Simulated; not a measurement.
Total energies of (Et2In-mu-NHMe)2 (C₁₀H₂₈In₂N₂) from the program at revPBE-D4/def2-TZVP, gas phase (1 Eh = 27.2114 eV = 2625.5 kJ/mol). The reference geometry is relaxed at PBE-D4/def2-SVP.

```tsv
state	geometry	energy (Eh)
charge 0 singlet	reference	-887.95253
charge 1 doublet	reference	-887.68888
free In atom (doublet)	–	-190.17062
free C atom (triplet)	–	-37.84560
free N atom (quartet)	–	-54.58772
free H atom (doublet)	–	-0.50412
```

In the def2 sets In takes a core potential; there is no spin–orbit coupling. Single mean-field runs in def2-TZVP are fitted with def2-universal-jkfit.

Task: Work out the vertical ionisation energy to the doublet.

Result: E(charge 1 doublet) − E(charge 0 singlet) = -887.68888 − (-887.95253) = 0.26365 Eh = 7.17 eV. For comparison, −ε of the highest occupied level is 5.02 eV at this level, 2.15 eV less.

Task: What is the binding energy per atom against free atoms?

Result: Atoms: 2 × (-190.17062) + 10 × (-37.84560) + 2 × (-54.58772) + 28 × (-0.50412) = -882.08804 Eh. Binding: -882.08804 − (-887.95253) = 5.86449 Eh = 159.58 eV, or 3.80 eV for each of 42 atoms (no zero-point energy, no counterpoise term).

At revPBE-D4/def2-TZVP the gap within one spin of the charge 1 doublet nearly closes, so an electron or hole may be smeared out by delocalisation error.

Timing: of two timed runs behind this (revPBE-D4/def2-TZVP single point; inputs of 42 atoms), the shorter needed 4.2 s of wall time and the longer 6.5 s, on one NVIDIA H100 GPU, with 2 threads of AMD EPYC 7R13. The hosts and some GPUs were shared, so the times are rough. The program was a development build.
